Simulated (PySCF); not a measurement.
# `N#CC1(C#N)CCO1`, C5H4N2O

Geometry (Å), atoms numbered from 1 in this order:
```xyz
12

N     2.095    1.926   -0.896
C     1.464    1.097   -0.428
C     0.624    0.052    0.136
C     1.456   -1.095    0.465
N     2.081   -2.018    0.712
C    -0.640   -0.281   -0.696
C    -1.401    0.226    0.532
O    -0.185    0.502    1.233
H    -0.750    0.314   -1.599
H    -0.758   -1.338   -0.922
H    -1.986    1.136    0.380
H    -2.000   -0.522    1.058
```

Computed with GIAO wB97X-D/pcSseg-1 magnetisability, rotational g tensor and spin-rotation constants, non-relativistic, gas phase in PySCF 2.14.0. Geometry: GFN2-xTB.

Give the nuclear spin-rotation constants along the inertial axes (H = +C I·J) beside the isotropic shieldings.

Rotational constants 2.5100, 2.3492, 1.4802 GHz. A star marks the isotopologue with that one atom substituted, in its own axes.
| atom | isotope | Caa (kHz) | Cbb (kHz) | Ccc (kHz) | mean (kHz) | σ (ppm) |
| --- | --- | --- | --- | --- | --- | --- |
| N1 | 14N | 0.437 | 0.223 | 0.336 | 0.332 | -49.6 |
| N5 | 14N | 0.423 | 0.235 | 0.336 | 0.332 | -49.6 |
| H9 | 1H | -0.278 | -0.043 | -0.080 | -0.134 | 28.6 |
| H10 | 1H | -0.278 | -0.042 | -0.080 | -0.133 | 28.6 |
| H11 | 1H | -0.112 | 0.014 | -0.158 | -0.085 | 26.9 |
| H12 | 1H | -0.122 | 0.022 | -0.158 | -0.086 | 26.9 |
| C2 | 13C* | 0.711 | 0.362 | 0.665 | 0.580 | 66.8 |
| C3 | 13C* | 0.565 | 0.547 | 0.233 | 0.448 | 124.8 |
| C6 | 13C* | 0.323 | 0.433 | 0.289 | 0.348 | 149.5 |
| C7 | 13C* | 0.590 | 0.568 | 0.257 | 0.472 | 117.1 |
| O8 | 17O* | -0.171 | -0.294 | -0.148 | -0.204 | 276.5 |

For the geometry as given, no vibrational averaging.

How do the rotational constants and the g tensor change when H9, H10, H11, H12 are replaced by deuterium?

Constants 2.4002, 2.1266, 1.3993 GHz; g -0.0331, -0.0299, -0.0227, against -0.0344, -0.0323, -0.0236 before.

The PySCF run behind this (12 atoms in its input) needed 34 s on one thread of Arm Neoverse V1, with a peak memory of 0.78 GiB. The host was shared with other jobs, which can slow a run.
